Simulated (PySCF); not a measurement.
hexamethyldisiloxane (C6H18OSi2), SMILES C[Si](O[Si](C)(C)C)(C)C.

Geometry: B3LYP-D3(BJ)/def2-SVP. Other conformers were not sampled.

Two levels are set side by side: TDA-PBE/def2-SVP (PySCF) and TDA-LC-ωPBE/def2-SVP (PySCF). Vertical, same geometry. The lowest singlet is HOMO→LUMO 100 % with PBE and HOMO→LUMO+1 43 %, HOMO→LUMO 36 % with the other functional; states are paired by order. Differences are taken from unrounded values.

```tsv
quantity	TDA-PBE
lowest singlet excitation (eV)	6.67
lowest triplet excitation (TDA) (eV)	6.57
```

Question: These are the TDA-PBE values. What does TDA-LC-ωPBE give? (An estimate is asked for; the answer gives what the named calculation found.)

Answer: 
| quantity | TDA-LC-ωPBE | TDA-PBE minus TDA-LC-ωPBE |
|---|---|---|
| lowest singlet excitation (eV) | 8.96 | -2.30 |
| lowest triplet excitation (TDA) (eV) | 8.48 | -1.91 |

A lower first singlet is the usual sign of a functional without exact exchange. Differences between two approximate levels are no errors against the true value.

Rough cost on one machine, each run with all the roots and properties that it gave: TDA-LC-ωPBE against TDA-PBE about 3 times.
